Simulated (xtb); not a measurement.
Cl₄Se (SMILES Cl[Se](Cl)(Cl)Cl), singlet, geometry from GFN2-xTB, atoms displaced at random by about 0.06 Å a coordinate; GFN2-xTB (xtb).

This input is right and runs as meant.

xtb was given this input:
```
$ xtb mol.xyz --gfn 2 --chrg 0 --uhf 0 --opt --json

# file mol.xyz
5

Se    -0.03732460    -0.01734384     0.46331717
Cl     1.04964853    -1.27033625    -0.75339755
Cl     1.86516015     1.47676400     0.42396656
Cl    -1.07771422     1.32189661    -0.76723913
Cl    -1.83411621    -1.43353009     0.41564155
```

It converges to -21.43009 Eh.

Edit:
```diff
-$ xtb mol.xyz --gfn 2 --chrg 0 --uhf 0 --opt --json
+$ xtb mol.xyz --gfn 2 --chrg 0 --uhf 0 --opt --gnf2 --json
```

Predict the outcome of the edited job.

An option is misspelt. The program ignores the option; the run is otherwise unchanged.

Edit:
```diff
-$ xtb mol.xyz --gfn 2 --chrg 0 --uhf 0 --opt --json
+$ xtb mol.xyz --gfn 2 --chrg 0 --uhf 0 --opt --alpb methaanol --json
```

Predict the outcome of the edited job.

The solvent name is misspelt. The program stops before any SCF cycle: `-1- solv_model_loadInternalParam: solvent: 'methaanol' is not parametrized`.

Edit:
```diff
-$ xtb mol.xyz --gfn 2 --chrg 0 --uhf 0 --opt --json
+$ xtb mol.xyz --gfn 3 --chrg 0 --uhf 0 --opt --json
```

What happens when this is run?

--gfn 3 names no method. The program accepts it and gives the same energy as the correct input, -21.43009 Eh, so here the slip does no harm.
